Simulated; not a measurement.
Reaction (cleavage of the Ge–Si bond): `[GeH3][SiH]1CN1` + `F[SiH](F)S` → `F[SiH](F)[S][GeH3]` + `C1N[SiH2]1`

Program: an electronic-structure code. Geometries: PBE0-D4/def2-TZVP. ΔE: electronic, gas phase. CCSD(T)/CBS is the MP2 limit (def2-TZVPP, def2-QZVPP) plus CCSD(T) − MP2 in def2-TZVPP, frozen cores. Functionals use def2-TZVPP. B3LYP here is the variant with VWN-RPA as its local correlation; programs differ in this. For Ge outer-core shells are correlated without core-valence functions, which leaves a few kJ/mol of doubt a bond. Scalar relativity is left out up to krypton. One conformer a species, not always the lowest.

```
         level  ΔE (kJ/mol)
        B2PLYP        -33.3
          PBE0        -27.1
         B3LYP        -29.7
MP2/def2-QZVPP        -38.6
```

Problem. What does CCSD(T)/CBS give? (Best estimate.)

Solution. The program gave: -32.5 kJ/mol. The listed levels differ from it by -0.8, 5.4, 2.8, -6.1 kJ/mol.

Largest T1 diagnostic among the species: 0.013.

The D4 term adds −3.4 kJ/mol with B3LYP and −1.6 kJ/mol with PBE0; it sums over pairs of atoms, weighted by their polarisabilities, and B3LYP, whose exchange is more repulsive, gets the larger term. From PBE to PBE0 (25 % exact exchange), in def2-TZVPP and without D4, ΔE moves by −4.5 kJ/mol. In def2-TZVPP, CCSD(T) changes the Hartree–Fock value by +13.1 kJ/mol (the triples alone add +0.6 kJ/mol) and MP2 changes it by +6.9 kJ/mol.

CCSD(T)/CBS has its own doubt, a few kJ/mol and more with outer-core shells, so smaller differences from it don't rank the levels.

Wall times of runs on species here (6 to 11 atoms): PBE0-D4/def2-TZVPP single point (4 runs), 2.4 to 3.6 s each on 2 to 4 threads; MP2/def2-QZVPP single point (4 runs), 14 to 25 s each on 2 to 4 threads; PBE0-D4/def2-TZVP vibrational analysis (2 runs), 72 to 78 s each on 2 threads; CCSD(T)/def2-TZVPP single point (4 runs), 26 s to 3 min each on 2 to 4 threads. They ran on Arm Neoverse V1 or Intel Xeon Platinum 8488C (where recorded). Some hosts were shared with other jobs. The program was a development build.
